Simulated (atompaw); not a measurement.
Cutoff test, manganese, PAW (atompaw)

atompaw 4.2.0.5 input, output lines left out:

```
Mn 25
GGA-PBE scalarrelativistic loggrid 1500 logderivrange -8 5 326
4 4 3 0 0 0
4 1 0
3 2 5
0 0 0
c
c
v
v
c
v
v
v
2
1.80 1.65 1.30 1.40
n
n
y
0.05
n
custom polynom2 7 10 vanderbiltortho besselshape
3 0 troulliermartins
1.00
1.45
1.25
1.80
1.80
1.50
```

The pseudo-atom Hamiltonian at the reference potential is diagonalised in spherical Bessel functions j_l(qr) that vanish at 20 bohr, with q² up to the cutoff. All-electron valence levels (Ry): 3s -6.3120, 4s -0.3754, 3p -4.0125, 4p -0.1007, 3d -0.4977.

Question: How do the lowest levels (Ry) of each channel move with the cutoff, and are there ghosts?

Answer:

```csv
cutoff (Ry),s #1,s #2,p #1,p #2,d #1,d #2,f #1,Σ f·Δε (mRy)
8,-5.2135,-0.3169,-0.1895,0.0328,-0.1738,0.0615,0.1097,26868.7
15,-6.1634,-0.3708,-3.4061,-0.0985,-0.4552,0.0583,0.1097,4155.3
25,-6.3069,-0.3753,-3.9969,-0.1007,-0.4969,0.0578,0.1097,105.7
35,-6.3091,-0.3753,-4.0010,-0.1007,-0.4972,0.0578,0.1097,74.9
50,-6.3111,-0.3753,-4.0056,-0.1007,-0.4973,0.0578,0.1097,43.0
70,-6.3114,-0.3754,-4.0062,-0.1007,-0.4974,0.0578,0.1097,38.1
100,-6.3117,-0.3754,-4.0076,-0.1007,-0.4974,0.0578,0.1097,29.2
140,-6.3117,-0.3754,-4.0083,-0.1007,-0.4975,0.0578,0.1097,24.2
180,-6.3118,-0.3754,-4.0090,-0.1007,-0.4976,0.0578,0.1097,19.5
260,-6.3119,-0.3754,-4.0110,-0.1007,-0.4976,0.0578,0.1097,6.9
400,-6.3120,-0.3754,-4.0122,-0.1007,-0.4977,0.0578,0.1097,0.0
```

Result: no extra level below or beside the all-electron valence levels (s, p, d, f tested); 10 mRy is reached at 230 Ry and 1 mRy at over 300 Ry.

Cost: the atompaw run behind this took 12 s of wall time on one thread (processor not recorded).
